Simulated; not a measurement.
`CB(F)[SiH3]` + `NCF` → `FCN[SiH3]` + `CBF`  (cleavage of the Si–B bond)

Calculated with an electronic-structure code (gas phase, PBE0-D4/def2-TZVP geometries, no zero-point term in ΔE). CCSD(T)/CBS adds triple-zeta CCSD(T) − MP2 to the extrapolated MP2 energy (def2 sets, frozen cores). This one scheme is used for every species. Functionals use def2-TZVPP. HSE06 is defined as in plane-wave codes. One conformer a species, not always the lowest.

`CB(F)[SiH3]`:

```xyz
10

C    -1.155    0.939    0.587
B    -0.597   -0.368   -0.050
F    -1.439   -1.366   -0.313
Si    1.366   -0.692   -0.524
H    -0.912    1.798   -0.049
H    -2.233    0.916    0.761
H    -0.644    1.136    1.537
H     1.898   -1.849    0.249
H     2.212    0.496   -0.224
H     1.505   -1.010   -1.973
```

`NCF`:

```xyz
7

N    -0.751    0.304    0.376
C     0.384    0.010   -0.393
F     1.156   -1.047    0.120
H    -1.404   -0.465    0.421
H    -0.522    0.611    1.311
H     0.090   -0.291   -1.400
H     1.047    0.877   -0.435
```

`FCN[SiH3]`:

Z-matrix (Å, degrees):
```
C
N 1 1.404
F 1 1.402 2 112.9
H 1 1.093 2 110.2 3 118.4
H 1 1.093 2 111.3 3 -118.9
Si 2 1.733 1 123.3 3 -76.7
H 2 1.009 1 113.7 3 77.8
H 6 1.488 2 115.0 1 78.5
H 6 1.485 2 107.5 1 -161.0
H 6 1.485 2 106.5 1 -41.8
```

`CBF`:

```xyz
7

C     0.350    0.324    0.496
B    -0.436   -0.415   -0.622
F    -1.452    0.177   -1.236
H    -0.018    1.329    0.707
H     1.410    0.382    0.224
H     0.324   -0.267    1.418
H    -0.178   -1.530   -0.987
```

Problem. Is it downhill or uphill in electronic energy at CCSD(T)/CBS, and by how much? (Best estimate.)

Solution. Computed: Downhill: ΔE = -16.0 kcal/mol.

Problem. What do these levels give: PBE-D4, r2SCAN0-D4, BHLYP-D4, ωB97X-V, BLYP, r2SCAN, PBE0, HSE06, BHLYP, CCSD/def2-SVP, MP2/def2-TZVPP, HF/CBS(def2)? (An estimate is asked.)

Solution. The calculation gave: PBE-D4 -11.5, r2SCAN0-D4 -15.2, BHLYP-D4 -17.3, ωB97X-V -15.2, BLYP -14.0, r2SCAN -14.3, PBE0 -12.9, HSE06 -12.9, BHLYP -17.2, CCSD/def2-SVP -15.1, MP2/def2-TZVPP -18.0, HF/CBS(def2) -19.5 kcal/mol.

Largest T1 diagnostic among the species: 0.013.

Leaving LDA and LC-ωPBE aside and taking each functional with its dispersion term where it has one, the values spread over 5.8 kcal/mol, from BHLYP-D4 to PBE-D4. In def2-TZVPP, CCSD(T) changes the Hartree–Fock value by +3.2 kcal/mol (the triples alone add +0.4 kcal/mol) and MP2 changes it by +1.1 kcal/mol. From BLYP to BHLYP (50 % exact exchange), in def2-TZVPP and without D4, ΔE moves by −3.2 kcal/mol.

Wall-clock times of runs on species here (7 to 10 atoms): LC-wPBE/def2-TZVPP single point (3 runs), 1.1 to 3.1 s each; PBE0-D4/def2-TZVPP single point (4 runs), 1.1 to 3.4 s each; PBE-D4/def2-TZVPP single point (4 runs), 1.1 to 3.3 s each; r2SCAN0-D4/def2-TZVPP single point (4 runs), 2 to 6 s each; PBE0-D4/def2-TZVP relaxation (4 runs), 8 to 35 s each; PBE0-D4/def2-TZVP vibrational analysis (4 runs), 32 s to 2.4 min each. They ran on 2 threads of various AMD EPYC and Arm Neoverse processors (where recorded). Some hosts were shared with other jobs. The program was a development build.
